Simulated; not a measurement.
A set of 12 reactions (ligand exchange), with CCSD(T)/CBS values in kJ/mol:

```json
{"reaction": "`[SiH3][SbH][SiH3]` + `CC(=N)[SiH3]` → `C/C([SiH3])=N\\[SiH3]` + `[SiH3][SbH2]`", "ΔE": "19.2"}
{"reaction": "`N[Si]Br` + H–F → `N[Si]F` + HBr", "ΔE": "-32.3"}
{"reaction": "`C/N=C\\[Se][AlH2]` + `[SiH3][AlH][SH]` → `[AlH2][S][AlH][SiH3]` + `C/N=C/[SeH]`", "ΔE": "-5.8"}
{"reaction": "`[NH2][GeH2][CH2][SiH3]` + `C=N` → `C=[N][GeH2][NH2]` + `C[SiH3]`", "ΔE": "-13.2"}
{"reaction": "`C[B](C)[AlH2]` + `O=CO` → `CB(C)OC=O` + `[AlH3]`", "ΔE": "-148.7"}
{"reaction": "`N#C[O][GaH2]` + `C[SeH]` → `C[Se][GaH2]` + `N#CO`", "ΔE": "-13.2"}
{"reaction": "`C[SiH2]C[SiH2]Cl` + `[NH2][GeH3]` → `Cl[SiH2][NH][GeH3]` + `C[SiH2]C`", "ΔE": "-64.9"}
{"reaction": "`B[O][Al]([Cl])[Cl]` + `C1N[SiH2]1` → `BN1C[SiH2]1` + `[OH][Al]([Cl])[Cl]`", "ΔE": "-7.4"}
{"reaction": "`BCCO` + `CBNC` → `BN(C)BC` + `CCO`", "ΔE": "-103.4"}
{"reaction": "`BC1=CB1` + `C=CCN[SiH3]` → `BN([SiH3])CC=C` + `B1C=C1`", "ΔE": "-92.6"}
{"reaction": "`F[SiH2][CH2][GeH3]` + `C[SiH2]N` → `C[SiH2]N[SiH2]F` + `[CH3][GeH3]`", "ΔE": "-72.7"}
{"reaction": "`F[B]([AlH2])[SiH3]` + `[AlH2][SH]` → `[AlH2][S][AlH2]` + `FB[SiH3]`", "ΔE": "-166.4"}
```

Isolated molecules relaxed with PBE0-D4/def2-TZVP; ΔE leaves out vibrations. CCSD(T)/CBS is the MP2 limit (def2-TZVPP, def2-QZVPP) plus CCSD(T) − MP2 in def2-TZVPP, frozen cores. This one scheme is used for every species. Double bonds are as drawn, so ΔE can hold a change between cis and trans. DFT in def2-TZVPP. B3LYP here is the variant with VWN-RPA as its local correlation; programs differ in this. def2 core potentials past Kr. For Br, Ga, Ge, Sb, Se outer-core shells are correlated without core-valence functions, which leaves a few kJ/mol of doubt a bond. Scalar relativity is left out up to krypton. One conformer a species, not always the lowest. Close contacts that the SMILES don't draw, and that count in the energies: H···Al 2.01 Å in `[AlH2][S][AlH][SiH3]`.

Task: Give the mean, mean absolute and largest difference (level minus CCSD(T)/CBS, kJ/mol) for: PBE-D4, ωB97X-V, ωB97M-V, B2PLYP, r2SCAN, B3LYP, HF/def2-TZVPP, SCS-MP2/def2-TZVPP, CCSD/def2-TZVPP, CCSD(T)/def2-TZVPP, HF/def2-QZVPP, MP2/def2-QZVPP, SCS-MP2/def2-QZVPP, HF/CBS(def2). (Estimate.)

Result: Computed: 
```
             level  mean  mean absolute  largest
            PBE-D4   5.4            8.4     19.9
           ωB97X-V  -0.4            3.7      9.1
           ωB97M-V  -1.2            3.2     -7.0
            B2PLYP  -1.4            4.5     -9.5
            r2SCAN   1.0            4.6     17.5
             B3LYP   0.3            6.7    -12.1
     HF/def2-TZVPP  -5.0           12.7    -18.6
SCS-MP2/def2-TZVPP  -2.9            4.9     11.0
   CCSD/def2-TZVPP  -1.1            3.5     -8.3
CCSD(T)/def2-TZVPP  -0.8            2.2      5.9
     HF/def2-QZVPP  -5.3           13.4     20.5
    MP2/def2-QZVPP  -2.1            3.1    -11.9
SCS-MP2/def2-QZVPP  -2.6            4.3      9.0
      HF/CBS(def2)  -5.4           13.5     20.8
```

The largest T1 diagnostic in the set is 0.016, for `O=CO` (customary mark 0.02).

CCSD(T)/CBS is a level of theory with its own doubt, and the functionals carry their triple-zeta basis error, so these figures describe this set and don't rank the functionals.

Wall times of runs on species here (2 to 16 atoms): PBE-D4/def2-TZVPP single point (48 runs), 0.2 to 6 s each on 2 to 4 threads, plus one NVIDIA H100 GPU for one of the runs; wB97X-V/def2-TZVPP single point (48 runs), 0.4 to 20 s each on 2 to 4 threads, plus one NVIDIA H100 GPU for one of the runs; wB97M-V/def2-TZVPP single point (48 runs), 0.55 to 29 s each on 2 to 4 threads, plus one NVIDIA H100 GPU for one of the runs; MP2/def2-QZVPP single point (37 runs), 4.3 to 49 s each on 2 to 4 threads, plus one NVIDIA H100 GPU for one of the runs; CCSD(T)/def2-QZVPP single point (10 runs), 0.75 s to 8 min each on 2 threads, plus one NVIDIA H100 GPU for 2 of the runs; PBE0-D4/def2-TZVP vibrational analysis (40 runs), 1.2 s to 4.4 min each on 2 to 4 threads. They ran on various AMD EPYC, Arm Neoverse and Intel Xeon processors (where recorded). Some hosts and some GPUs were shared, and the program was a development build.
